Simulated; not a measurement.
Results of a calculation; reference values are marked as such.
All-electron atom: Eu22+ in [Ar] 3d10 4s1.5 4p6 4d5 5p0.5 (fractional occupations, a model configuration). Level of theory: Dirac Kohn-Sham, B86b exchange with PBE correlation, spin-unpolarised, spherical densities, finite nucleus; open shells fill j = l - 1/2 first; Fermi nuclear charge, rms radius 5.1115 fm (a radial shooting solver on a logarithmic mesh with Libxc functionals).

Radial electron density D(r) = 4 pi r^2 rho(r):

| r (bohr) | D(r) (e/bohr) |
|---|---|
| 0.001999 | 11.81 |
| 0.00229 | 14.49 |
| 0.002603 | 17.49 |
| 0.002958 | 20.99 |
| 0.003389 | 25.31 |
| 0.003852 | 29.97 |
| 0.004413 | 35.56 |
| 0.005016 | 41.38 |
| 0.005747 | 48.06 |
| 0.006531 | 54.68 |
| 0.007483 | 61.83 |
| 0.008505 | 68.36 |
| 0.009666 | 74.36 |
| 0.01107 | 79.71 |
| 0.01259 | 83.40 |
| 0.01442 | 85.54 |
| 0.01639 | 85.74 |
| 0.01878 | 84.18 |
| 0.02134 | 81.53 |
| 0.02445 | 78.38 |
| 0.02779 | 76.23 |
| 0.03158 | 76.02 |
| 0.03618 | 78.89 |
| 0.04113 | 84.71 |
| 0.04712 | 93.33 |
| 0.05355 | 101.9 |
| 0.06135 | 108.6 |
| 0.06973 | 110.5 |
| 0.07989 | 106.6 |
| 0.0908 | 98.50 |
| 0.1032 | 89.29 |
| 0.1182 | 82.73 |
| 0.1344 | 82.48 |
| 0.154 | 87.99 |
| 0.175 | 94.30 |
| 0.2005 | 95.63 |
| 0.2278 | 87.78 |
| 0.261 | 70.84 |
| 0.2967 | 52.63 |
| 0.3372 | 38.92 |
| 0.3863 | 32.87 |
| 0.4391 | 33.06 |
| 0.503 | 33.64 |
| 0.5717 | 30.35 |
| 0.655 | 22.62 |
| 0.7444 | 14.25 |
| 0.8529 | 7.281 |
| 0.9694 | 3.425 |
| 1.102 | 1.534 |
| 1.262 | 0.6383 |
| 1.435 | 0.2538 |
| 1.644 | 0.07570 |
| 1.868 | 0.01778 |
| 2.14 | 0.002553 |
| 2.432 | 0.0002662 |

D(r) has 4 maxima, at r = 0.0156, 0.0686, 0.191, 0.487 bohr, and minima at 0.0301, 0.127, 0.405 bohr, inside which lie 2.02, 11.20, 29.36 electrons.

Time and hardware: the run behind this needed 0.12 s of wall time on one thread (processor not recorded).
